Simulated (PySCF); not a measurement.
A PySCF script (with the pyscf-properties extension) for the NMR shieldings of `C[NH][Ge-]([Cl])[Br]`, [CH4BrClGeN]-, on a GFN2-xTB geometry:

```python
import basis_set_exchange as bse
import numpy as np
from pyscf import gto, dft
from pyscf.prop import nmr

atoms = """
C    -0.960336   -0.066637   -0.483099
N    -0.387888   -0.132824    0.838002
Ge    1.486995    0.091536    1.217224
Cl    2.362926   -1.174658   -0.613778
Br    1.588190    2.351539    0.236159
H    -0.643890   -0.890886   -1.141984
H    -2.060127   -0.074146   -0.440008
H    -0.647492    0.867913   -0.949327
H    -0.724816   -0.965844    1.311631
"""
names = dict.fromkeys(["C", "N", "Ge", "Cl", "Br", "H"], "pcSseg-1")
basis = {el: gto.basis.parse(bse.get_basis(n, elements=[el], fmt="nwchem")) for el, n in names.items()}
mol = gto.M(atom=atoms, basis=basis, charge=-1, verbose=0)
mf = dft.RKS(mol, xc="PBE0")
mf.grids.level = 2
mf.grids.alignment = dft.numint.BLKSIZE   # the property module wants whole blocks of grid points
mf.conv_tol = 1e-9
mf.kernel()

calc = nmr.RKS(mf)   # GIAO
C = mf.mo_coeff
Co = C[:, mf.mo_occ > 0]
resp = mf.gen_response(singlet=True, hermi=2)
def vind(x):   # induced exchange potential for any number of trial vectors
    d = np.einsum("pi,xij,qj->xpq", C, 2 * x.reshape(-1, C.shape[1], Co.shape[1]), Co, optimize=True)
    return np.einsum("xpq,pi,qj->xij", resp(d - d.transpose(0, 2, 1)), C, Co, optimize=True).ravel()
mo1, _ = nmr.rhf.solve_mo1(calc, with_cphf=vind)
sigma = calc.kernel(mo1)
for i, s in enumerate(sigma):   # ppm
    w = np.linalg.eigvalsh((s + s.T) / 2)
    print("%2d %-2s iso %8.1f  s11 %8.1f  s22 %8.1f  s33 %8.1f" % (i, mol.atom_pure_symbol(i), w.mean(), *w))
```

**Question.** Give the expected output.

**Answer.** 
```
 0 C  iso    154.6  s11    132.5  s22    148.5  s33    182.6
 1 N  iso    185.9  s11    144.0  s22    181.6  s33    232.2
 2 Ge iso   1185.8  s11   1020.3  s22   1090.6  s33   1446.4
 3 Cl iso    860.2  s11    628.9  s22    920.6  s33   1031.1
 4 Br iso   2519.6  s11   2021.5  s22   2585.4  s33   2951.9
 5 H  iso     28.5  s11     22.7  s22     28.0  s33     34.8
 6 H  iso     29.4  s11     24.1  s22     27.0  s33     37.0
 7 H  iso     28.2  s11     22.5  s22     30.0  s33     32.1
 8 H  iso     32.0  s11     24.6  s22     30.7  s33     40.6
```

These numbers come from an equivalent density-fitted implementation of the same equations, which agrees with the script to about 0.01 ppm for H and up to a few tenths of a ppm for heavy atoms, so last digits may differ.

Relativistic effects, spin–orbit coupling among them, are left out; they matter for Br, Ge and for the light atoms bonded to it.

Size and cost of the density-fitted run: 160 basis functions, 21 s wall time on 1 thread of an Arm Neoverse V2, shared host; peak memory 0.85 GiB.
